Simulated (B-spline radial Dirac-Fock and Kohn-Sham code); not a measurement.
## Characteristic X-ray lines: Ac⁵⁺

System: actinium as Ac⁵⁺ in the configuration 1s2 2s2 2p6 3s2 3p6 3d10 4s2 4p6 4d10 4f14 5s2 5p6 5d10 6s2 6p4.

Input file task.json (cfg lists n, l and occupation; rrms is the nuclear radius in fm):

```json
{"items": [{
  "Z": 89,
  "q": 5,
  "cfg": [[1, 0, 2], [2, 0, 2], [2, 1, 6], [3, 0, 2], [3, 1, 6], [3, 2, 10], [4, 0, 2], [4, 1, 6], [4, 2, 10], [4, 3, 14], [5, 0, 2], [5, 1, 6], [5, 2, 10], [6, 0, 2], [6, 1, 4]],
  "A": 227,
  "rrms": 5.6697,
  "do": ["binding"]
}]}
```

Command: `python xray_run.py task.json out`

Model: Dirac-Fock (average of configuration) total-energy differences with a finite nucleus, the Breit interaction including its frequency dependence, and self-energy and vacuum-polarisation corrections. Program: a radial atomic solver. A line energy is the difference of two single-hole energies; the list is a selection of electric-dipole transitions between resolved j subshells. No correlation.

```tsv
line	energy (keV)	wavelength (Å)
Kβ2'	105.823	0.11716
Kβ2''	105.631	0.11737
Kβ1	102.830	0.12057
Kβ3	102.090	0.12145
Kα1	90.882	0.13642
Kα2	87.670	0.14142
Lγ6	19.000	0.65256
Lγ3	18.923	0.65521
Lγ2	18.732	0.66190
Lγ1	18.402	0.67376
Lγ5	17.807	0.69629
Lβ3	15.930	0.77831
Lβ5	15.794	0.78500
Lβ1	15.711	0.78917
Lβ7	15.593	0.79513
Lβ2	15.225	0.81432
Lβ15	15.190	0.81622
Lβ4	15.190	0.81623
Lβ6	14.595	0.84952
Lη	14.073	0.88101
```

Values without a named source are computed, but for edge energies of neutral atoms, which are taken from tables.
